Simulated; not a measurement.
Job for Al2(mu-NH2)2(F)4 (Al2F4H4N2), SMILES [NH2][Al]([F])[F].[NH2][Al]([F])[F] (of the two monomers; the molecule is their bridged dimer), neutral, multiplicity 1, CAM-B3LYP/def2-SVPD. The structure is a stationary point at B3LYP-D3(BJ)/def2-SVP. The isomer is the one that the SMILES or the coordinates give; other isomers of the formula were not compared. Other conformers were not sampled.

Input:
```yaml
crystal:
  periodic: [false, false, false]
  atoms:
    - {symbol: Al, position_ang: [0.00000000, 0.00000000, 1.38919161]}
    - {symbol: Al, position_ang: [-0.00000000, -0.00000000, -1.38919161]}
    - {symbol: N, position_ang: [1.35515752, -0.00000001, -0.00000000]}
    - {symbol: H, position_ang: [1.96643008, 0.82077710, -0.00000001]}
    - {symbol: H, position_ang: [1.96643007, -0.82077711, -0.00000000]}
    - {symbol: F, position_ang: [-0.00000000, -1.44971065, 2.21260320]}
    - {symbol: F, position_ang: [0.00000000, 1.44971066, 2.21260320]}
    - {symbol: N, position_ang: [-1.35515752, 0.00000001, 0.00000000]}
    - {symbol: H, position_ang: [-1.96643007, 0.82077711, 0.00000000]}
    - {symbol: H, position_ang: [-1.96643008, -0.82077710, 0.00000001]}
    - {symbol: F, position_ang: [-0.00000000, -1.44971066, -2.21260320]}
    - {symbol: F, position_ang: [0.00000000, 1.44971065, -2.21260320]}
basis:
  gaussian:
    orbitals: def2-SVPD
hamiltonian:
  xc: {name: CAM-B3LYP}
```

Program output:

```
WARN dft: RAYON_NUM_THREADS=2 ignored (pool sized by the plan → 2); use --threads N
Functional definition: CAM-B3LYP
integrals: 0.25 GiB planned
1822 factors; their error is unknown
integrals: 0.28 GiB planned
712 factors; integrals over basis functions are off by at most 2.0e-5 eV
mean field: 2.30 GiB planned
mean field evaluation 1: about -27090.1039 eV, gradient 8.8e1 eV
mean field evaluation 2: about -27084.5848 eV, gradient 1.1e2 eV
mean field evaluation 4: about -27102.9862 eV, gradient 2.9e0 eV
mean field evaluation 8: about -27103.0056 eV, gradient 4.2e-2 eV
mean field evaluation 16: about -27103.1104 eV, gradient 6.6e-6 eV
mean field -27103.11043407 eV, -996.0209373041 hartree, gradient 5.0e-6 eV, S^2 0.000000; 0 other end points of the search recorded, 0 dependent functions left out
reference -27103.11059841 eV, -996.0209433433 hartree; 40, 40 occupied and 172, 172 virtual orbitals, 1822 factors
Total energy: -27103.11059841 eV, -996.0209433433 hartree
```

Self-consistency was reached.

Cost: about 16 core-seconds (a rough figure).
